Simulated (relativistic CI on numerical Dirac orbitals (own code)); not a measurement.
**Energy levels of Cf VII**

Computed by Dirac-Coulomb-Breit CI, KLI orbitals optimised for each configuration, a model potential for QED, valence Slater integrals scaled by 0.75 (own radial code, finite nucleus).

Configurations in the expansion (outside the closed core [Rn]): 5f⁶.

The lowest level is 5f⁶ ⁵D0, with 44 % of that term; Hund's rules for 5f⁶ give ⁷F with J = 0, of which the calculation keeps J, while another term leads.

| No. | Configuration | Term | J | E (cm⁻¹) | % | Landé g | jj configuration (%) |
| --- | --- | --- | --- | --- | --- | --- | --- |
| 1 | 5f⁶ | ⁵D | 0 | 0.0 | 44 |  | 5f5/2^6 (81) |
| 2 | 5f⁶ | ⁷F | 1 | 6865.3 | 51 | 1.497 | 5f5/2^5 5f7/2 (82) |
| 3 | 5f⁶ | ⁷F | 2 | 12268.7 | 68 | 1.464 | 5f5/2^4 5f7/2^2 (57) |
| 4 | 5f⁶ | ⁷F | 3 | 16245.4 | 73 | 1.441 | 5f5/2^4 5f7/2^2 (45) |
| 5 | 5f⁶ | ⁷F | 4 | 19278.9 | 71 | 1.424 | 5f5/2^4 5f7/2^2 (41) |
| 6 | 5f⁶ | ⁷F | 0 | 20561.0 | 58 |  | 5f5/2^4 5f7/2^2 (63) |
| 7 | 5f⁶ | ⁷F | 6 | 20857.2 | 31 | 1.264 | 5f5/2^5 5f7/2 (59) |
| 8 | 5f⁶ | ⁷F | 5 | 21324.5 | 61 | 1.399 | 5f5/2^4 5f7/2^2 (41) |
| 9 | 5f⁶ | ⁵L | 6 | 27560.1 | 30 | 1.020 | 5f5/2^4 5f7/2^2 (51) |
| 10 | 5f⁶ | ⁷F | 1 | 27883.8 | 37 | 1.400 | 5f5/2^4 5f7/2^2 (44) |
| 11 | 5f⁶ | ³F | 2 | 30902.0 | 33 | 0.814 | 5f5/2^5 5f7/2 (50) |
| 12 | 5f⁶ | ⁵H | 3 | 32513.2 | 25 | 0.891 | 5f5/2^5 5f7/2 (53) |
| 13 | 5f⁶ | ⁵D | 2 | 34030.8 | 55 | 1.334 | 5f5/2^4 5f7/2^2 (58) |
| 14 | 5f⁶ | ⁵L | 7 | 34085.8 | 49 | 1.003 | 5f5/2^4 5f7/2^2 (89) |
| 15 | 5f⁶ | ³I | 5 | 34168.8 | 18 | 1.024 | 5f5/2^4 5f7/2^2 (46) |
| 16 | 5f⁶ | ⁵H | 4 | 34539.2 | 21 | 0.967 | 5f5/2^5 5f7/2 (45) |
| 17 | 5f⁶ | ⁵L | 6 | 37282.0 | 28 | 1.088 | 5f5/2^3 5f7/2^3 (42) |
| 18 | 5f⁶ | ⁵D | 3 | 38121.3 | 32 | 1.188 | 5f5/2^4 5f7/2^2 (60) |
| 19 | 5f⁶ | ⁵L | 8 | 38269.3 | 53 | 1.049 | 5f5/2^4 5f7/2^2 (66) |
| 20 | 5f⁶ | ⁵L | 10 | 38890.0 | 34 | 1.090 | 5f5/2^4 5f7/2^2 (84) |
| 21 | 5f⁶ | ⁵G | 4 | 39142.7 | 28 | 1.109 | 5f5/2^4 5f7/2^2 (52) |
| 22 | 5f⁶ | ⁵G | 5 | 39673.2 | 16 | 1.073 | 5f5/2^4 5f7/2^2 (51) |
| 23 | 5f⁶ | ⁵G | 2 | 40420.1 | 35 | 1.079 | 5f5/2^4 5f7/2^2 (59) |
| 24 | 5f⁶ | ⁵L | 9 | 40819.4 | 56 | 1.095 | 5f5/2^4 5f7/2^2 (54) |
| 25 | 5f⁶ | ⁵D | 0 | 42010.5 | 61 |  | 5f5/2^3 5f7/2^3 (51) |
| 26 | 5f⁶ | ⁵D | 3 | 42270.0 | 28 | 1.178 | 5f5/2^4 5f7/2^2 (42) |
| 27 | 5f⁶ | ⁵H | 7 | 42587.5 | 32 | 1.127 | 5f5/2^3 5f7/2^3 (61) |
| 28 | 5f⁶ | ⁵H | 4 | 42784.5 | 26 | 0.956 | 5f5/2^4 5f7/2^2 (77) |
| 29 | 5f⁶ | ⁵K | 6 | 43480.9 | 26 | 1.076 | 5f5/2^4 5f7/2^2 (66) |
| 30 | 5f⁶ | ⁵I | 5 | 43588.2 | 31 | 1.057 | 5f5/2^4 5f7/2^2 (73) |
| 31 | 5f⁶ | ⁵G | 3 | 43952.4 | 26 | 0.953 | 5f5/2^3 5f7/2^3 (58) |
| 32 | 5f⁶ | ⁵G | 4 | 44395.6 | 28 | 1.026 | 5f5/2^4 5f7/2^2 (56) |
| 33 | 5f⁶ | ⁵K | 5 | 44716.7 | 35 | 1.004 | 5f5/2^4 5f7/2^2 (48) |
| 34 | 5f⁶ | ⁵F | 1 | 45204.0 | 53 | 0.483 | 5f5/2^3 5f7/2^3 (53) |
| 35 | 5f⁶ | ⁵I | 6 | 46392.0 | 26 | 1.071 | 5f5/2^4 5f7/2^2 (76) |
| 36 | 5f⁶ | ³K | 8 | 46421.4 | 20 | 1.050 | 5f5/2^4 5f7/2^2 (66) |
| 37 | 5f⁶ | ⁵G | 2 | 47460.9 | 52 | 0.704 | 5f5/2^4 5f7/2^2 (46) |
| 38 | 5f⁶ | ⁵K | 7 | 47710.6 | 31 | 1.080 | 5f5/2^4 5f7/2^2 (58) |
| 39 | 5f⁶ | ³F | 4 | 47752.1 | 31 | 1.184 | 5f5/2^3 5f7/2^3 (48) |
| 40 | 5f⁶ | ⁵K | 6 | 48062.5 | 22 | 1.061 | 5f5/2^4 5f7/2^2 (53) |
| 41 | 5f⁶ | ⁵I | 8 | 48068.4 | 46 | 1.154 | 5f5/2^3 5f7/2^3 (52) |
| 42 | 5f⁶ | ⁵P | 2 | 48758.2 | 23 | 1.140 | 5f5/2^4 5f7/2^2 (57) |
| 43 | 5f⁶ | ³O | 10 | 48870.9 | 45 | 1.034 | 5f5/2^3 5f7/2^3 (82) |
| 44 | 5f⁶ | ⁵H | 3 | 49161.6 | 28 | 0.966 | 5f5/2^3 5f7/2^3 (53) |
| 45 | 5f⁶ | ⁵H | 5 | 49895.6 | 35 | 1.067 | 5f5/2^3 5f7/2^3 (67) |

Energies count from the lowest computed level. Filled j subshells are mostly left out of the jj labels.

The mean weight of the leading LS term, summed over parents, in these 45 levels is 38 %, and that of the leading jj configuration (from the same eigenvectors) 58 %, so jj coupling describes them better and the LS labels are nominal.

One configuration and one scale for all Slater integrals: terms of lower spin can come out thousands of cm⁻¹ low, and their order can be wrong.

LS names give the leading component of a level, which can be under half, so a name can repeat, a term be missing and a line seem to break the LS rules.

Timing: the calculation behind this took 0.23 s of wall time on one thread (processor not recorded).
